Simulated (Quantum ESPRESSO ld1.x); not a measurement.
The run below uses ld1.x (Quantum ESPRESSO 7.5).

```
 &input
    zed=97.0,
    iswitch=1,
    rel=2,
    dft='RXC-VWN',
    config='[Kr] 4d8 7d1',
    rel_dist='energy',
    verbosity='high',
    lsmall=.true.,
    prefix='ld1',
    max_out_wfc=37,
    file_charge='ld1.rho',
 /
```

Command: `OMP_NUM_THREADS=1 ld1.x < ld1.in > ld1.out`

Standard output:

```
     Program LD1 v.7.5 starts

 classical turning point too close to mesh           7           2           2
 classical turning point too close to mesh           7           2          -3
 classical turning point too close to mesh           7           2           2
 classical turning point too close to mesh           7           2          -3
 classical turning point too close to mesh           7           2           2
 classical turning point too close to mesh           7           2          -3
 classical turning point too close to mesh           7           2           2
 classical turning point too close to mesh           7           2          -3
 classical turning point too close to mesh           7           2           2
 classical turning point too close to mesh           7           2          -3
 classical turning point too close to mesh           7           2           2
 classical turning point too close to mesh           7           2          -3
     --------------------------- All-electron run ----------------------------

     dirac relativistic calculation

     atomic number is 97.00
     dft =RXC-VWN   lsd =0 sic =0 latt =0  beta=0.20 tr2=1.0E-14
     Exchange-correlation= RXC-VWN
                           (   3   2   0   0   0   0   0)
     mesh =2149 r(mesh) = 100.41273 a.u. xmin = -8.00 dx = 0.00800
     1 Ry =  13.60569312 eV, c = 137.03599908

     n l j   nl                  e(Ry)          e(Ha)          e(eV)
     Spin orbit split results
     1 0 0.5 1S 1( 2.00)   -9821.254471774   -4910.627235887-133624.9744258
     2 0 0.5 2S 1( 2.00)   -2033.319977188   -1016.659988594 -27664.7276305
     2 1 0.5 2P 1( 2.00)   -1970.274859837    -985.137429918 -26806.9551109
     2 1 1.5 2P 1( 4.00)   -1608.668089877    -804.334044938 -21887.0443676
     3 0 0.5 3S 1( 2.00)    -665.254000528    -332.627000264  -9051.2417800
     3 1 0.5 3P 1( 2.00)    -637.333851296    -318.666925648  -8671.3687976
     3 1 1.5 3P 1( 4.00)    -551.034139345    -275.517069672  -7497.2014002
     4 0 0.5 4S 1( 2.00)    -297.365688539    -148.682844270  -4045.8663036
     4 1 0.5 4P 1( 2.00)    -284.838539709    -142.419269854  -3875.4257609
     4 1 1.5 4P 1( 4.00)    -257.040401396    -128.520200698  -3497.2128216
     3 2 1.5 3D 1( 4.00)    -508.996193576    -254.498096788  -6925.2460106
     3 2 2.5 3D 1( 6.00)    -491.872523187    -245.936261594  -6692.2666061
     4 2 1.5 4D 1( 4.00)    -238.235263988    -119.117631994  -3241.3558929
     4 2 2.5 4D 1( 4.00)    -232.738267658    -116.369133829  -3166.5654477
     7 2 1.5 7D 1( 1.00)     -65.956537416     -32.978268708   -897.3844075
     7 2 2.5 7D 1( 0.00)     -65.196787852     -32.598393926   -887.0474881
     Averaged results
     1 0     1S 1( 2.00)   -9821.254471774   -4910.627235887-133624.9744258
     2 0     2S 1( 2.00)   -2033.319977188   -1016.659988594 -27664.7276305
     2 1     2P 1( 6.00)   -1729.203679863    -864.601839932 -23527.0146154
     3 0     3S 1( 2.00)    -665.254000528    -332.627000264  -9051.2417800
     3 1     3P 1( 6.00)    -579.800709995    -289.900354998  -7888.5905327
     4 0     4S 1( 2.00)    -297.365688539    -148.682844270  -4045.8663036
     4 1     4P 1( 6.00)    -266.306447501    -133.153223750  -3623.2838014
     3 2     3D 1(10.00)    -498.721991343    -249.360995671  -6785.4583679
     4 2     4D 1( 8.00)    -234.937066190    -117.468533095  -3196.4816258
     7 2     7D 1( 1.00)     -65.500687678     -32.750343839   -891.1822559

     final scf error:  7.8E-15 reached in  28 iterations

     Etot =  -60271.777028 Ry,  -30135.888514 Ha, -820039.302227 eV

     Ekin =   77038.110303 Ry,   38519.055152 Ha, 1048156.887564 eV
     Encl = -149069.201591 Ry,  -74534.600795 Ha,-2028189.810937 eV
     Eh   =   12393.286520 Ry,    6196.643260 Ha,  168619.253180 eV
     Exc  =    -633.972261 Ry,    -316.986131 Ha,   -8625.632034 eV

     normalization and overlap integrals

     s(1S/1S) =  1.000000  <r> =   0.0126  <r2> =    0.0002  r(max) =   0.0074
     LC norm =  0.85628089 + SC norm =  0.14371911 =  1.00000000
     s(1S/2S) = -0.000000
     s(1S/3S) = -0.000000
     s(1S/4S) =  0.000000
     s(2S/2S) =  1.000000  <r> =   0.0522  <r2> =    0.0033  r(max) =   0.0446
     LC norm =  0.96575145 + SC norm =  0.03424855 =  1.00000000
     s(2S/3S) = -0.000000
     s(2S/4S) = -0.000000
     s(2P/2P) =  1.000000  <r> =   0.0420  <r2> =    0.0023  r(max) =   0.0321
     LC norm =  0.96567286 + SC norm =  0.03432714 =  1.00000000
     s(2P/3P) =  0.000000
     s(2P/4P) =  0.000000
     s(2P/2P) =  1.000000  <r> =   0.0529  <r2> =    0.0034  r(max) =   0.0411
     LC norm =  0.97160082 + SC norm =  0.02839918 =  1.00000000
     s(2P/3P) =  0.000000
     s(2P/4P) =  0.000000
     s(3S/3S) =  1.000000  <r> =   0.1352  <r2> =    0.0211  r(max) =   0.1261
     LC norm =  0.98795629 + SC norm =  0.01204371 =  1.00000000
     s(3S/4S) =  0.000000
     s(3P/3P) =  1.000000  <r> =   0.1265  <r2> =    0.0188  r(max) =   0.1173
     LC norm =  0.98802824 + SC norm =  0.01197176 =  1.00000000
     s(3P/4P) =  0.000000
     s(3P/3P) =  1.000000  <r> =   0.1453  <r2> =    0.0245  r(max) =   0.1355
     LC norm =  0.98971993 + SC norm =  0.01028007 =  1.00000000
     s(3P/4P) =  0.000000
     s(4S/4S) =  1.000000  <r> =   0.2758  <r2> =    0.0859  r(max) =   0.2718
     LC norm =  0.99482883 + SC norm =  0.00517117 =  1.00000000
     s(4P/4P) =  1.000000  <r> =   0.2710  <r2> =    0.0836  r(max) =   0.2653
     LC norm =  0.99491706 + SC norm =  0.00508294 =  1.00000000
     s(4P/4P) =  1.000000  <r> =   0.2999  <r2> =    0.1021  r(max) =   0.2968
     LC norm =  0.99550112 + SC norm =  0.00449888 =  1.00000000
     s(3D/3D) =  1.000000  <r> =   0.1247  <r2> =    0.0182  r(max) =   0.1041
     LC norm =  0.98987596 + SC norm =  0.01012404 =  1.00000000
     s(3D/4D) =  0.000000
     s(3D/7D) =  0.000000
     s(3D/3D) =  1.000000  <r> =   0.1301  <r2> =    0.0197  r(max) =   0.1083
     LC norm =  0.99028305 + SC norm =  0.00971695 =  1.00000000
     s(3D/4D) =  0.000000
     s(3D/7D) = -0.000000
     s(4D/4D) =  1.000000  <r> =   0.2871  <r2> =    0.0946  r(max) =   0.2784
     LC norm =  0.99567161 + SC norm =  0.00432839 =  1.00000000
     s(4D/7D) =  0.000000
     s(4D/4D) =  1.000000  <r> =   0.2949  <r2> =    0.0996  r(max) =   0.2874
     LC norm =  0.99580715 + SC norm =  0.00419285 =  1.00000000
     s(4D/7D) =  0.000000
     s(7D/7D) =  1.000000  <r> =   1.1419  <r2> =    1.4632  r(max) =   1.2627
     LC norm =  0.99899117 + SC norm =  0.00100883 =  1.00000000
     s(7D/7D) =  1.000000  <r> =   1.1552  <r2> =    1.4975  r(max) =   1.2729
     LC norm =  0.99900377 + SC norm =  0.00099623 =  1.00000000

     LC charge = 44.20026709 + SC charge =  0.79973291 = 45.00000000

     ------------------------ End of All-electron run ------------------------
```

Run on one thread of a shared host, so times are rough (Intel(R) Xeon(R) Processor @ 2.60GHz): 0.67 s of CPU time, 0.76 s wall, 28 iterations on 2149 mesh points.
